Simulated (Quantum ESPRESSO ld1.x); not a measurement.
Md17+, 84 electrons, occupied as [Hg] 5f4.

All-electron calculation, Dirac Kohn-Sham, relativistic LDA (MacDonald-Vosko exchange, VWN5 correlation), spin-unpolarised, spherical densities, point nucleus; open shells fill j = l - 1/2 first. Program: ld1.x of Quantum ESPRESSO 7.5.

Energy parts (eV):
part                    energy
total                  -970181
kinetic                1262101
electron-nucleus      -2546634
Hartree                 326380
exchange-correlation    -12028

Orbitals (lengths in bohr, moments of r in powers of bohr):
orbital	occ.	eigenvalue (eV)	<1/r>	<r^2>
1s1/2	2	-145371.111	147.2	0.0001999
2s1/2	2	-28470.728	38.01	0.002898
2p1/2	2	-27526.618	37.75	0.001955
2p3/2	4	-21464.997	25.32	0.003109
3s1/2	2	-7663.898	13.63	0.01883
3p1/2	2	-7239.814	13.49	0.01676
3p3/2	4	-5806.373	10.18	0.02276
3d3/2	4	-5170.441	10.09	0.01685
3d5/2	6	-4895.839	9.492	0.01841
4s1/2	2	-2311.422	5.853	0.08553
4p1/2	2	-2116.066	5.727	0.08433
4p3/2	4	-1723.358	4.587	0.1097
4d3/2	4	-1423.478	4.423	0.1062
4d5/2	6	-1353.747	4.211	0.1138
4f5/2	6	-957.049	3.984	0.1017
4f7/2	8	-937.389	3.905	0.1051
5s1/2	2	-796.664	2.697	0.3396
5p1/2	2	-714.801	2.586	0.3588
5p3/2	4	-607.294	2.161	0.4581
5d3/2	4	-487.230	1.978	0.5240
5d5/2	6	-470.201	1.900	0.5575
5f5/2	4	-328.264	1.601	0.7355
5f7/2	0	-324.604	1.576	0.7546
6s1/2	2	-359.330	1.342	1.206

The highest occupied level is 5f5/2 at -328.26 eV. For comparison, the ionisation energy in NIST's Atomic Spectra Database is 360 eV (theoretical). In exact Kohn-Sham theory the highest level is minus the ionisation energy, but local and semilocal functionals leave it too shallow, through self-interaction and a potential that decays too fast; potentials with the right tail come closer. The density falls to 0.001 e/bohr^3 at r = 2.04 bohr.

Run on one thread of a shared host, so times are rough (Intel(R) Xeon(R) Processor @ 2.60GHz): 0.93 s of CPU time, 0.97 s wall, 36 iterations on 2153 mesh points.

Beside tabulated values, note that spin-unpolarised runs miss the spin-polarisation part of the exchange energy of open shells.
